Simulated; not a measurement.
Reactions of CH₂ClF, SMILES `FCCl`.

Computed with an electronic-structure code on PBE0-D4/def2-TZVP structures; ΔE is electronic, products minus reactants. CCSD(T)/CBS adds triple-zeta CCSD(T) − MP2 to the extrapolated MP2 energy (def2 sets, frozen cores). This one scheme is used for every species. DFT in def2-TZVPP. Elements past krypton have def2 core potentials. For Te outer-core shells are correlated without core-valence functions, which leaves a few kJ/mol of doubt a bond. One conformer a species, not always the lowest.

| reaction | PBE-D4 (kcal/mol) | CCSD/CBS(def2) (kcal/mol) |
| --- | --- | --- |
| `FCCl` + `N[SiH2][SiH3]` → `FCN[SiH2][SiH3]` + HCl | -5.8 | -6.0 |
| `FCCl` + CH₃NH₂ → `CNCF` + HCl | -8.9 | -9.5 |
| `FCCl` + `C=N` → `N=CCCl` + H–F | -15.0 | -16.6 |
| `FCCl` + H₂Te → `ClC[TeH]` + H–F | -6.5 | -9.8 |

(1) Give the CCSD(T)/CBS values in the same order. (Best estimate.)

Largest T1 diagnostic: 0.012, for `FCN[SiH2][SiH3]`.

Answers

(1) Computed: -6.1, -9.4, -17.2, -10.7 kcal/mol.

Wall-clock times of runs on species here: PBE0-D4/def2-TZVP relaxation (10 runs), 0.65 to 89 s each. They ran on 2 to 4 threads of AMD EPYC 7B13 or Arm Neoverse V1 (where recorded). Some shared hosts; development build.
